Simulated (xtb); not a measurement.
CH2NO, charge -1, singlet, from a rough starting geometry (a state made from the parent by changing its charge); xtb with GFN2-xTB.

The xtb input:
```
$ xtb mol.xyz --gfn 2 --chrg -1 --opt vtight --json

# file mol.xyz
5

N      0.80335875    -0.55901416    -0.01123934
C     -0.35409689    -0.00945333     0.05544942
O     -0.75278482     1.22321448     0.00621696
H      1.51314713     0.18636663    -0.24952401
H     -1.14270851    -0.77459453     0.15691916
```

Output, abridged:

```
   ID    Z sym.   atoms
    1    7 N      1
    2    6 C      2
    3    8 O      3
    4    1 H      4, 5

           -------------------------------------------------
          |                Calculation Setup                |
           -------------------------------------------------

           -------------------------------------------------
          |                 G F N 2 - x T B                 |
           -------------------------------------------------

          ...................................................
          :                      SETUP                      :
          :.................................................:
          :  # basis functions                  14          :
          :  # atomic orbitals                  14          :
          :  # shells                            8          :
          :  # electrons                        18          :
          :  max. iterations                   250          :
          :  Hamiltonian                  GFN2-xTB          :
          :  restarted?                      false          :
          :  GBSA solvation                  false          :
          :  PC potential                    false          :
          :  electronic temp.          300.0000000     K    :
          :  accuracy                    1.0000000          :
          :  -> integral cutoff          0.2500000E+02      :
          :  -> integral neglect         0.1000000E-07      :
          :  -> SCF convergence          0.1000000E-05 Eh   :
          :  -> wf. convergence          0.1000000E-03 e    :
          :  Broyden damping             0.4000000          :
          :  net charge                         -1          :
          :  unpaired electrons                  0          :
          ...................................................

 iter      E             dE          RMSdq      gap      omega  full diag
   1    -10.3645372 -0.103645E+02  0.598E+00    5.58       0.0  T
   2    -10.4070414 -0.425041E-01  0.260E+00    4.84       1.0  T
   3    -10.4077398 -0.698452E-03  0.148E+00    5.12       1.0  T
   4    -10.4080271 -0.287228E-03  0.227E-01    4.94       1.0  T
   5    -10.4081899 -0.162874E-03  0.791E-02    5.00       1.0  T
   6    -10.4081898  0.107576E-06  0.422E-02    5.01       1.1  T
   7    -10.4081926 -0.281275E-05  0.193E-02    4.99       2.3  T
   8    -10.4081938 -0.114456E-05  0.245E-03    5.00      18.3  T
[...]
         :: total energy             -10.323791692985 Eh    ::
 * total energy  :   -10.3237917 Eh     change       -0.8970602E-12 Eh
 * total energy  :   -10.3257039 Eh     change       -0.1912196E-02 Eh
 * total energy  :   -10.3240006 Eh     change        0.1703318E-02 Eh
 * total energy  :   -10.3278237 Eh     change       -0.3823116E-02 Eh
 * total energy  :   -10.3278494 Eh     change       -0.2569779E-04 Eh
 * total energy  :   -10.3278557 Eh     change       -0.6351077E-05 Eh
 * total energy  :   -10.3278567 Eh     change       -0.9415533E-06 Eh
 * total energy  :   -10.3278569 Eh     change       -0.2075662E-06 Eh
 * total energy  :   -10.3278569 Eh     change       -0.9430016E-08 Eh
   *** GEOMETRY OPTIMIZATION CONVERGED AFTER 9 ITERATIONS ***
         :: total energy             -10.327856894271 Eh    ::
[...]
        13                          0.5796259              15.7724
        14                          0.8498637              23.1260
      -------------------------------------------------------------
                  HL-Gap            0.1932265 Eh            5.2580 eV
             Fermi-level           -0.0375729 Eh           -1.0224 eV

     #   Z          covCN         q      C6AA      α(0)
     1   7 N        1.770    -0.544    35.773     8.856
     2   6 C        2.681     0.273    22.381     7.742
     3   8 O        0.856    -0.643    27.190     6.991
     4   1 H        0.859     0.054     2.286     2.368
     5   1 H        0.916    -0.140     7.223     4.204

 Mol. C6AA /au·bohr⁶  :        402.674123
 Mol. C8AA /au·bohr⁸  :       8336.076080
 Mol. α(0) /au        :         30.161390

Wiberg/Mayer (AO) data.
largest (>0.10) Wiberg bond orders for each atom

 ---------------------------------------------------------------------------
     #   Z sym  total        # sym  WBO       # sym  WBO       # sym  WBO
 ---------------------------------------------------------------------------
     1   7 N    2.814 --     2 C    1.578     4 H    0.971     3 O    0.257
     2   6 C    3.960 --     1 N    1.578     3 O    1.480     5 H    0.901
     3   8 O    1.788 --     2 C    1.480     1 N    0.257
     4   1 H    0.997 --     1 N    0.971
     5   1 H    0.980 --     2 C    0.901
 ---------------------------------------------------------------------------

Topologies differ in total number of bonds
Writing topology from bond orders to xtbtopo.mol

molecular dipole:
                 x           y           z       tot (Debye)
 q only:        0.337      -0.667       0.018
   full:        0.263      -0.508       0.015       1.454
molecular quadrupole (traceless):
                xx          xy          yy          xz          yz          zz
 q only:       -0.504       3.685      -2.863       0.205       0.013       3.367
  q+dip:        0.438       5.792      -4.222      -0.016      -0.122       3.784
   full:        0.185       5.859      -4.499       0.077      -0.070       4.314

optimized geometry written to: xtbopt.xyz

           -------------------------------------------------
          | TOTAL ENERGY              -10.327856894271 Eh   |
          | GRADIENT NORM               0.000058867193 Eh/α |
          | HOMO-LUMO GAP               5.257960916193 eV   |
           -------------------------------------------------

normal termination of xtb
```
